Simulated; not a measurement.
A nudged elastic band was laid between two geometries of GeH4O + H2S (9 atoms, charge 0, multiplicity 1).

All numbers below come from an electronic-structure code, RKS B3LYP-D4/def2-SVP.

* movable images: 9
* climbing image: yes
* spring: 5.0 eV/Å²
* optimiser: quadratic models (default)
* start path: through a guess of the saddle point
* force threshold: 0.05 eV/Å
* iteration limit: 60
* end points: relaxed

Initial state:

```xyz
9
Properties=species:S:1:pos:R:3
Ge -0.136 0.279 -0.129
H -0.096 0.605 1.379
H 1.265 0.170 -0.738
H -0.997 1.328 -0.869
O -0.873 -1.350 -0.392
H -1.818 -1.373 -0.190
S 1.477 -2.893 1.426
H 0.412 -2.598 0.635
H 0.778 -2.641 2.557
```

Final state:

```xyz
9
Properties=species:S:1:pos:R:3
Ge -0.197 -0.613 -0.457
H 1.596 0.020 3.421
H 1.033 0.196 -0.879
H -1.187 0.162 0.439
O -0.965 -1.069 -2.003
H -1.639 -1.756 -1.904
S 0.501 -2.422 0.688
H -0.600 -2.470 1.473
H 1.469 -0.523 2.901
```

Q: Which bonds break or form, and what moves?

A: Bonds broken: Ge1–H2, S7–H9. Bonds formed: Ge1–S7, H2–H9. GeH4O + H2S becomes GeH4OS + H2.

Q: Give the energies along the band, and the barrier.

A: The run converged. The highest image is number 4 of 0 to 10, 197.4 kJ/mol above the first end and 210.0 kJ/mol above the last; the last end lies 12.6 kJ/mol below the first. The profile has 2 maxima (images 2, 4) with wells between them (image 3): this band takes more than one step, which may be the mechanism or a detour left from its start path. A structure lower than the last end lies on the path between it and the top, so the climb from that side starts below the end, which may itself be a saddle point or a shallow side well. Neighbouring images differ by up to 2.0 eV, so the band resolves the path poorly. A vibrational analysis at the climbing image gives one clearly imaginary mode, 1205i cm⁻¹: a first-order saddle point. The orbitals stay closed-shell, which can raise the energy where a bond breaks towards radicals; this wasn't checked here.

| image | path coordinate (Å) | energy (kJ/mol) | Ge1–H2 (Å) | S7–H9 (Å) | Ge1–S7 (Å) |
| --- | --- | --- | --- | --- | --- |
| 0 | 0.00 | 0.0 | 1.54 | 1.35 | 3.88 |
| 1 | 1.89 | 4.3 | 1.55 | 1.35 | 4.32 |
| 2 | 3.79 | 4.8 | 1.55 | 1.35 | 4.13 |
| 3 | 5.68 | 1.6 | 1.55 | 1.35 | 3.80 |
| 4 | 7.57 | 197.4 | 1.88 | 1.74 | 2.72 |
| 5 | 8.47 | 64.0 | 2.41 | 2.25 | 2.35 |
| 6 | 9.36 | -2.3 | 3.03 | 2.65 | 2.26 |
| 7 | 10.25 | -15.6 | 3.73 | 3.02 | 2.25 |
| 8 | 11.15 | -15.9 | 4.29 | 3.06 | 2.25 |
| 9 | 12.04 | -12.4 | 4.29 | 3.08 | 2.25 |
| 10 | 12.93 | -12.6 | 4.32 | 3.07 | 2.25 |

Q: What is the geometry of the highest image?

A: 
```xyz
9
Properties=species:S:1:pos:R:3
Ge -0.084 -0.186 -0.015
H 0.492 0.049 1.761
H 1.270 0.116 -0.670
H -1.000 1.028 0.248
O -1.251 -1.191 -0.913
H -0.887 -2.074 -1.073
S 0.940 -2.482 1.030
H -0.229 -2.851 1.607
H 0.760 -0.883 1.704
```

The band took 35 iterations and about 23 core-minutes.

Time of the run: 12 min on 2 threads of Arm Neoverse V1, on a shared host, peak memory 0.21 GiB.
